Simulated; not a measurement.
## Energy profile

The step: CH₆OSi ([CH3][SiH2][OH]) + H₂O → SiH₄O₂ ([OH][SiH2][OH]) + CH₄; bonds formed: Si1–O7, C2–H6; bonds broken: Si1–C2, H6–O7 (atoms numbered as in the saddle structure below).

Si1  (-0.682, 0.507, 0.219)
C2  (0.475, -1.311, 0.345)
H3  (-1.775, 0.413, -0.793)
H4  (-1.351, -0.024, 1.445)
O5  (-0.199, 1.934, 0.880)
H6  (0.681, -0.369, -0.599)
O7  (0.598, 0.731, -1.204)
H8  (0.845, -1.183, 1.362)
H9  (-0.395, -1.969, 0.341)
H10  (1.264, -1.827, -0.223)
H11  (0.354, 2.458, 0.295)
H12  (0.186, 0.640, -2.068)
(Å)

Electronic energies by CCSD(T) at an estimated basis limit (MP2 extrapolated from triple and quadruple zeta, plus CCSD(T) − MP2 in triple zeta), on PBE0-D4/def2-TZVP structures; CH8O2Si, closed shell; no counterpoise correction. Basis: def2-TZVPP and def2-QZVPP; cores frozen in the correlated methods. Extrapolation: Hartree–Fock as exp(−7.88 √X), correlation as X^−2.97.

(1) Give the profile in kcal/mol, counted from the separated reactants. (To be estimated.)

T1 diagnostic: at most 0.012.

Answers

(1) The calculation gives:
| point | kcal/mol |
| --- | --- |
| separated: CH6OSi (linked as [CH3][SiH2][OH]; Si1, C2, H3, H4, O5, H8, H9, H10, H11; singlet) + H2O (H6, O7, H12; singlet) | 0.00 |
| start structure | -5.67 |
| saddle | 42.50 |
| end structure | -27.03 |
| separated: SiH4O2 (linked as [OH][SiH2][OH]; Si1, H3, H4, O5, O7, H11, H12; singlet) + CH4 (C2, H6, H8, H9, H10; singlet) | -25.87 |

For scale, one of the runs: CCSD(T)/def2-TZVPP, 247 basis functions, launched by `dft run in.yaml --threads 4 --pin off --events-out ev --progress --plain --max-ram 9574MiB`. The run took 2.1 min on 4 CPU threads of an Arm Neoverse V1 (shared host), with 5.2 GiB of host memory at its peak.
